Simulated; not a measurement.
All-electron atom: Fm V in [Rn] 5f9.5 6f0.5 (fractional occupations, a model configuration).

Calculated with a radial shooting solver on a logarithmic mesh with Libxc functionals: scalar-relativistic Kohn-Sham, BLYP, spin-polarised, spherical densities, point nucleus; open shells are filled with parallel spins first (spin-orbit coupling, left out, can overturn this in heavy ions).

Energy parts (hartree):
total: -34731.2307
kinetic: 42690.2179
electron-nucleus: -89444.0405
Hartree: 12572.9535
exchange-correlation: -550.3615

Orbitals (lengths in bohr, moments of r in powers of bohr; r(90%) holds 90 % of the orbital's charge):
orbital	occ.	eigenvalue (hartree)	r(90%)	<r^2>
1s up	1	-5257.332	0.0224	0.0002038
1s down	1	-5257.332	0.0224	0.0002038
2s up	1	-1017.440	0.0788	0.003013
2s down	1	-1017.439	0.0788	0.003013
2p up	3	-815.8675	0.0789	0.002844
2p down	3	-815.8665	0.0789	0.002844
3s up	1	-264.9887	0.191	0.01936
3s down	1	-264.9623	0.191	0.01936
3p up	3	-210.1732	0.204	0.02161
3p down	3	-210.1449	0.204	0.02161
3d up	5	-169.1215	0.193	0.01815
3d down	5	-169.0991	0.193	0.01814
4s up	1	-72.11122	0.399	0.08781
4s down	1	-72.09423	0.399	0.08782
4p up	3	-54.29723	0.439	0.1054
4p down	3	-54.28325	0.439	0.1054
4d up	5	-38.66110	0.464	0.1140
4d down	5	-38.64536	0.464	0.1139
4f up	7	-22.85254	0.467	0.1078
4f down	7	-22.82733	0.467	0.1077
5s up	1	-18.12353	0.797	0.3577
5s down	1	-18.04488	0.795	0.3567
5p up	3	-12.41450	0.911	0.4628
5p down	3	-12.31508	0.910	0.4615
5d up	5	-7.04560	1.07	0.6192
5d down	5	-6.93316	1.07	0.6183
5f up	7	-2.10884	1.56	1.195
5f down	2.5	-2.00159	1.59	1.227
6s up	1	-4.06642	1.71	1.631
6s down	1	-3.97667	1.72	1.651
6p up	3	-2.63819	2.12	2.459
6p down	3	-2.57497	2.14	2.509
6f up	0.5	-0.65369	5.34	15.25

The highest occupied level is 6f up at -17.788 eV. Spin moment in Bohr magnetons: 5.

Run time: the run behind this needed 0.38 s of wall time on one thread of AMD EPYC 7R43. The host was shared with other jobs.
